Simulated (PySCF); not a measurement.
## XPS shifts beside NMR shieldings

Compound: C3H5FSSi.
SMILES with atom numbers: `[CH:1]#[C:2][Si@@H:3]([F:4])[S:5][CH3:6]`

Binding energies: delta-SCF UKS SCAN, pcX-2 on the ionised atom, pcseg-1 elsewhere, spin-free X2C in PySCF 2.14.0. Shieldings: GIAO PBE0/pcSseg-1, non-relativistic, same geometry.

```json
{"atom": "C1", "isotropic shielding (ppm)": "82.9"}
{"atom": "C2", "isotropic shielding (ppm)": "100.8"}
{"atom": "C6", "isotropic shielding (ppm)": "175.4"}
```

**Question.** What are the C 1s binding energies of these atoms?

**Answer.** 
```json
{"atom": "C2", "environment": "alkyne carbon", "C 1s (eV)": "290.58", "isotropic shielding (ppm)": "100.8"}
{"atom": "C1", "environment": "terminal alkyne carbon", "C 1s (eV)": "290.80", "isotropic shielding (ppm)": "82.9"}
{"atom": "C6", "environment": "S-methyl carbon", "C 1s (eV)": "291.48", "isotropic shielding (ppm)": "175.4"}
```

**Question.** Among the listed atoms, is the one with the highest binding energy also the least shielded?

**Answer.** No. The highest binding energy is at C6 (291.48 eV, shielding 175.4 ppm), the lowest shielding at C1 (82.9 ppm, 290.80 eV).

By binding energy: C2 < C1 < C6. By shielding: C1 < C2 < C6.

Spin contamination (⟨S²⟩ against 0.75 for a pure doublet) is marked for C 1s of C2 (0.85), which makes this value less certain. One conformer (not necessarily the lowest) at the GFN2-xTB geometry, without solvent, vibrations or thermal averaging.

The values belong to the conformer `[CH:1]#[C:2][Si@@H:3]([F:4])[S:5][CH3:6]`: C2–Si3–S5–C6 -66°.

Of two timed runs behind this (inputs of 11 atoms), the shorter took 37 s of wall time and the longer 2.2 min, on one thread of Arm Neoverse N1. Of these: PBE0/pcSseg-1 NMR shielding, 37 s. The hosts were shared, so the times are rough.
